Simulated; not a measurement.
PBE against B3LYP (VWN5) for [LaF3]+, multiplicity 2. Each level is taken at its own relaxed geometries (where no basis is named, def2-TZVP with def2 ECPs; DFT functionals carry a dispersion term only where D3 is named).

The structure compared is the lowest at B3LYP (VWN5) among those that both levels reach and that pass the checks made (modes over 15 cm⁻¹, clear bonding, no singlet with degenerate open orbitals and, where defined, T1 under 0.022 for singlets or 0.03 for open shells and <S²> within 0.1 of the pure value). Its geometry at B3LYP (VWN5):

```xyz
4

La    -0.1898    -0.7865    -0.4677
F      0.9327     1.1837    -0.6960
F     -0.9865     1.3259    -0.1565
F      0.2437    -1.7231     1.3202
```
Charge +1, spin multiplicity 2.

```csv
quantity,PBE,B3LYP (VWN5),PBE − B3LYP (VWN5)
shortest F–La bond (Å),2.063,2.064,-0.002
longest F–La bond (Å),2.274,2.279,-0.005
highest mode (cm⁻¹),600,604,-4
harmonic zero-point energy (kcal/mol),2.64,2.65,-0.01
```

The ab initio and DFT runs are unrestricted. Only some starts were tried; other isomers or loose complexes may lie lower. Modes are matched by rank, not by symmetry. 

B3LYP (VWN5) is itself an approximate functional, so these are differences between two approximations. Differences are taken before rounding.
Like structures have the same bonds, angles within 12° and torsions within 30°; open shells and d-metal species must also agree within 0.045 Å and 12 % in the top mode, and such a diatomic may not be both longer by over 0.015 Å and stiffer by over 3 % at one level, to screen out the grossest mismatches of electronic state.
Spin–orbit coupling is left out, which matters for heavy atoms. The multiplicity was held at 2; other spin states were not compared, and one may lie lower.
Bonds are judged by distance (1.2 times the sum of covalent radii, 1.32 for bridging hydrogen, 1.5 where pieces are held stiffly; atoms across a flat four-ring of two O, N, S or halogen bridges, and doubly bridged s-block atoms, are not joined).
